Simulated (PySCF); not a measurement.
A species of formula C4H10Si has this rotational fingerprint, computed with PySCF 2.14.0, PBE0-D3(BJ)/def2-SVP geometry optimisation, gas phase:

- Rotational constants: A = 10403, B = 1952, C = 1805 MHz
- Dipole components: |μa| = 0.69 D, |μb| = 0.39 D, |μc| = 0.06 D
- Inertial defect: -27.46 u·Å²
- κ: -0.97

Task: Which structure is it? (One computed conformer of each.)
A. `[CH2:1]=[C:2]([CH3:3])[SiH2:4][CH3:5]` with C1–C2–Si4–C5 -123°
B. `[CH3:1][SiH:2]1[CH2:3][CH2:4][CH2:5]1` with C1–Si2–C3–C4 -138°, Si2–C3–C4–C5 23°, C3–C4–C5–Si2 -23°, C1–Si2–C5–C4 138°
C. `[CH2:1]1[CH2:2][CH2:3][SiH2:4][CH2:5]1` with C5–C1–C2–C3 -50°, C1–C2–C3–Si4 37°, C2–C3–Si4–C5 -13°, C3–Si4–C5–C1 -13°
D. `[SiH3:1][CH2:2][CH:3]1[CH2:4][CH2:5]1` with Si1–C2–C3–C4 82°
E. `[CH3:1][CH:2]1[CH2:3][SiH2:4][CH2:5]1` with C1–C2–C3–Si4 149°, C2–C3–Si4–C5 -19°, C3–Si4–C5–C2 19°, C1–C2–C5–Si4 -149°

Result: D. It is [SiH3]CC1CC1, a near-prolate asymmetric top, point group C1. The candidates at the same level (rigid rotor, commonest isotopes):

| SMILES | A (MHz) | B (MHz) | C (MHz) | μa (D) | μb (D) | μc (D) | Δ (u·Å²) | point group | rotor |
| --- | --- | --- | --- | --- | --- | --- | --- | --- | --- |
| [SiH3]CC1CC1 | 10403 | 1952 | 1805 | 0.69 | 0.39 | 0.06 | -27.46 | C1 | near-prolate asymmetric top |
| CC1C[SiH2]C1 | 8291 | 2803 | 2325 | 0.56 | 0.00 | 0.05 | -23.91 | Cs | asymmetric top |
| C[SiH]1CCC1 | 7504 | 2856 | 2428 | 0.44 | 0.00 | 0.51 | -36.11 | Cs | asymmetric top |
| C=C(C)[SiH2]C | 5813 | 2527 | 2058 | 0.04 | 0.75 | 0.45 | -41.38 | C1 | asymmetric top |
| C1CC[SiH2]C1 | 5469 | 4116 | 2649 | 0.70 | 0.00 | 0.00 | -24.42 | C2 | asymmetric top |

`C1CC[SiH2]C1` has B 111 % too high; `CC1C[SiH2]C1` has B 44 % too high; `C=C(C)[SiH2]C` has A 44 % too low; `C[SiH]1CCC1` has B 46 % too high. No structure here is proved a minimum.

Run times: 5 timed runs behind this (PBE0-D3(BJ)/def2-SVP geometry optimisation; inputs of 15 atoms) needed 23 to 73 s of wall time each (median 55 s), on one thread of Arm Neoverse V1 or Arm Neoverse V2 (where recorded). Some hosts were shared with other jobs, which can slow a run.
